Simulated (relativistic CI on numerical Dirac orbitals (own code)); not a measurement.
**What each ingredient does to the levels of Es91+**

Base calculation: Dirac-Coulomb-Breit CI, orbitals from a KLI potential per configuration, a model potential for QED, unscaled Slater integrals.

Configuration list (outside the closed core 1s2): 2s2 2p4, 2s 2p5, 2p6, 2s2 2p3 3s, 2s2 2p3 3p, 2s2 2p3 3d, 2p5 3s, 2p5 3p, 2p5 3d, 2s 2p4 3s, 2s 2p4 3p, 2s 2p4 3d, 2s2 2p3 4s, 2s2 2p3 4p, 2s2 2p3 4d, 2s2 2p3 4f. Levels of other configurations are missing.

Variants: (1) valence Slater integrals scaled by 0.9; (2) one mean potential for all configurations; (3) only the first 3 configurations. Shifts of the energy above 2s2 2p4 3P_2, in eV, for the lowest level and the first level of each name with at least 55 % of one term (blank where a level changes its place among those of its configuration and J or its character, or is not in the variant):

| Level | Base | Δ(1) | Δ(2) | Δ(3) |
| --- | --- | --- | --- | --- |
| 2s2 2p4 3P_2 | 0.0 | 0.0 | 0.0 | 0.0 |
| 2s2 2p4 1S_0 | 96.5 | -7.3 | 0.0 | 0.0 |
| 2s2 2p4 3P_1 | 5713.2 | +1.9 | +0.2 | -1.3 |
| 2s2 2p4 1D_2 | 5728.4 | -1.7 | +0.2 | -1.3 |
| 2s 2p5 3P°_2 | 6375.1 | +3.7 | +0.5 | -0.6 |
| 2s 2p5 1P°_1 | 6507.8 | -8.4 | +0.5 | -0.1 |
| 2s2 2p4 3P_0 | 11511.9 | -1.1 | +0.3 | -2.0 |
| 2s 2p5 3P°_0 | 12117.8 | +4.1 | +0.5 | -1.3 |
| 2s 2p5 3P°_1 | 12161.8 | -2.0 | +0.5 | -1.1 |
| 2p6 1S_0 | 12940.8 | -1.9 | +1.0 | +0.3 |
| 2s2 2p3 3p 3P_0 | 17155.6 | -8.1 | -3.9 |  |
| 2s2 2p3 3d 3P°_0 | 17267.0 | -1.6 | -5.3 |  |
| 2s2 2p3 3s 3S°_1 | 20938.2 | +2.6 | -1.8 |  |
| 2s2 2p3 3s 3D°_3 | 20939.8 | -0.2 | -1.8 |  |

At this charge energies of transitions that change n are usually good to better than 1 %, and those within a shell (Δn = 0) to a few per cent.

Ionisation energy from the two ground configurations alone: base 30648.2 eV. The NIST ASD value (theoretical) is 30700 eV.

LS names give the leading component of a level, which can be under half, so a name can repeat, a term be missing and a line seem to break the LS rules.

Run times: 4 timed runs behind this took 0.05 to 1.7 s of wall time each, on one thread (processor not recorded).
